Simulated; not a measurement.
The numbers below are computed, except where a source is named.
All-electron atom: Es6+ in [Rn] 5f7.

Code: a radial shooting solver on a logarithmic mesh with Libxc functionals. Model: scalar-relativistic Kohn-Sham, LDA (Slater exchange, Perdew-Wang correlation), spin-polarised, spherical densities, finite nucleus; open shells are filled with parallel spins first (spin-orbit coupling, left out, can overturn this in heavy ions); Fermi nuclear charge, rms radius 5.85 fm (estimated from 0.836 A^(1/3) + 0.57 fm).

Energy parts (eV):
total: -918936.82
kinetic: 1116355.98
electron-nucleus: -2351559.18
Hartree: 330437.97
exchange-correlation: -14171.58

Orbitals (lengths in bohr, moments of r in powers of bohr):
orbital  occ.  eigenvalue (eV)   <1/r>      <r^2>
1s up       1        -138975.1   140.7  0.0002116
1s down     1        -138975.1   140.7  0.0002116
2s up       1        -26819.01   33.23   0.003129
2s down     1        -26818.94   33.23   0.003129
2p up       3        -21687.49   26.55   0.002918
2p down     3        -21687.42   26.55   0.002918
3s up       1        -6994.223   12.15    0.02008
3s down     1        -6993.092   12.16    0.02007
3p up       3        -5593.521   10.31    0.02220
3p down     3        -5592.336   10.31    0.02220
3d up       5        -4509.600   9.472    0.01861
3d down     5        -4508.631   9.473    0.01861
4s up       1        -1920.205   5.331    0.09118
4s down     1        -1919.376   5.330    0.09119
4p up       3        -1463.774   4.592     0.1087
4p down     3        -1463.001   4.591     0.1087
4d up       5        -1051.355   4.143     0.1176
4d down     5        -1050.500   4.144     0.1175
4f up       7        -631.5769   3.806     0.1117
4f down     7        -630.3918   3.807     0.1115
5s up       1        -509.0817   2.468     0.3721
5s down     1        -505.5632   2.476     0.3705
5p up       3        -362.3111   2.105     0.4775
5p down     3        -358.0299   2.112     0.4754
5d up       5        -220.6834   1.779     0.6351
5d down     5        -215.9058   1.784     0.6338
5f up       7         -88.8993   1.319      1.130
5f down     0         -84.2750   1.308      1.164
6s up       1        -138.5865   1.108      1.618
6s down     1        -134.7322   1.095      1.648
6p up       3         -99.1771  0.9057      2.306
6p down     3         -96.3870  0.8899      2.370

The highest occupied level is 5f up at -88.899 eV. Summed over all electrons, <r^2> = 39.11 bohr^2, which gives a Langevin (diamagnetic) susceptibility term of -31 x 10^-6 cm^3/mol. Spin moment in Bohr magnetons: 7.

Time and hardware: the calculation behind this took 0.24 s of wall time on one thread (processor not recorded).
